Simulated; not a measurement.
Starting geometry of a relaxation: [C3H3]+ (intended: bonds C1–C2, C1–H4, C2–C3, C3–H5, C3–H6), all coordinates scaled by 0.88.

```xyz
6

C      1.2900    -0.1699     0.2089
C      0.2283     0.0081     0.0892
C     -0.9234     0.1362    -0.1074
H      2.2124    -0.3416     0.2100
H     -1.2538     0.8736    -0.6225
H     -1.5535    -0.5065     0.2218
```
Charge +1, spin multiplicity 1.

Problem. Describe the outcome of relaxing it with PBE/def2-TZVP, restricted as run.

Solution. After 8 energy evaluations the energy has fallen by 90.9 kcal/mol and the intended bonds are there. The end point (C2v): minimum.

Final geometry:
```xyz
6

C      1.4782    -0.2097     0.1828
C      0.2641    -0.0374     0.0328
C     -1.0604     0.1504    -0.1311
H      2.5422    -0.3606     0.3141
H     -1.4398     1.0201    -0.6844
H     -1.7842    -0.5629     0.2858
```

Bonds are judged by distance (1.2 times the sum of covalent radii, 1.32 for bridging hydrogen, 1.5 where pieces are held stiffly; atoms across a flat four-ring of two O, N, S or halogen bridges, and doubly bridged s-block atoms, are not joined).
